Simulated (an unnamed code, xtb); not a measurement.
Energy landscape of H2N (cation, charge +1), singlet (an excited state: the ground state is a triplet): symmetric bend, bond length relaxed. Scanned: H-N-H angle. Other coordinates (N-H bond length) were minimised at B3LYP/def2-TZVP.

Methods: GFN1-xTB (xtb); CCSD(T)/aug-cc-pVQZ = CCSD(T) on RHF/aug-cc-pVQZ, frozen core in the unnamed code. Towards 180° this singlet becomes one component of a degenerate ¹Δg state that needs two determinants, so CCSD(T) on a single closed-shell reference is less reliable near linearity.

Energies relative to the lowest point of each profile (for GFN1-xTB at 113.60°, not listed), in kcal/mol:

| a / ° | GFN1-xTB |
|---|---|
| 180 | 13.2 |
| 169.60 | 13.0 |
| 161.60 | 12.1 |
| 153.60 | 10.1 |
| 145.60 | 7.6 |
| 129.60 | 2.6 |
| 121.60 | 0.9 |
| 105.60 | 0.3 |
| 97.60 | 1.9 |
| 89.60 | 5.1 |
| 81.60 | 10.1 |
| 65.60 | 26.2 |

Problem. Predict the corresponding CCSD(T)/aug-cc-pVQZ column.

Solution. 180: 20.5; 169.60: 19.8; 161.60: 18.1; 153.60: 15.5; 145.60: 12.2; 129.60: 5.0; 121.60: 2.2; 105.60: 0.0; 97.60: 1.4; 89.60: 4.7; 81.60: 10.1; 65.60: 27.8 (kcal/mol).
